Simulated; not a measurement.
Reactions of BrH5OSi2 (`[SiH3]O[SiH2]Br`).

Gas-phase electronic energies from the program, PBE0-D4/def2-TZVP geometries. CBS: MP2 limit from def2 TZ/QZ plus the TZ coupled-cluster correction, frozen cores. This one scheme is used for every species. Functionals use def2-TZVPP. Elements past krypton have def2 core potentials. For Br, Ge, In outer-core shells are correlated without core-valence functions, which leaves a few kJ/mol of doubt a bond. Scalar relativity is left out up to krypton. One conformer a species, not always the lowest.

```
                                                                            reaction  HF/CBS(def2) (eV)  PBE0-D4 (eV)  CCSD/CBS(def2) (eV)
                                 `[SiH3]O[SiH2]Br` + `CF` → `FC[SiH2]Br` + `O[SiH3]`               1.64          1.33                 1.45
                                 `[SiH3]O[SiH2]Br` + `BO` → `BO[SiH2]Br` + `O[SiH3]`               0.30          0.32                 0.31
                                    `[SiH3]O[SiH2]Br` + H–F → `F[SiH2]O[SiH3]` + HBr              -0.71         -0.42                -0.50
                                      `[SiH3]O[SiH2]Br` + H₂ → `[SiH3]O[SiH3]` + HBr               0.72          0.90                 0.88
                             `[SiH3]O[SiH2]Br` + `C#CO` → `C#CO[SiH2]Br` + `O[SiH3]`               0.34          0.29                 0.29
                 `[SiH3]O[SiH2]Br` + `[Cl][GeH3]` → `[Cl][GeH2][SiH2]Br` + `O[SiH3]`               1.40          0.94                 1.12
`[SiH3]O[SiH2]Br` + `[CH3][In]([SH])[Cl]` → `[SiH3]O[SiH2]S` + `[CH3][In]([Cl])[Br]`              -0.14         -0.09                -0.07
                                 `[SiH3]O[SiH2]Br` + CH₃SH → `CS[SiH2]O[SiH3]` + HBr               0.55          0.33                 0.40
```

**Question.** Give the CCSD(T)/CBS values in the same order. (An estimate is asked.)

**Answer.** The calculation gave: 1.42, 0.31, -0.48, 0.92, 0.27, 1.08, -0.07, 0.37 eV.

Largest T1 diagnostic: 0.014, for `BO`.

Wall times of runs on species here (2 to 13 atoms): PBE0-D4/def2-TZVPP single point (20 runs), 0.05 to 13 s each on 2 to 4 threads; PBE0-D4/def2-TZVP vibrational analysis (19 runs), 0.15 s to 3.6 min each on 2 to 4 threads, plus one NVIDIA H100 GPU for one of the runs. They ran on various AMD EPYC, Arm Neoverse and Intel Xeon processors (where recorded). Some hosts and some GPUs were shared with other jobs. The program was a development build.
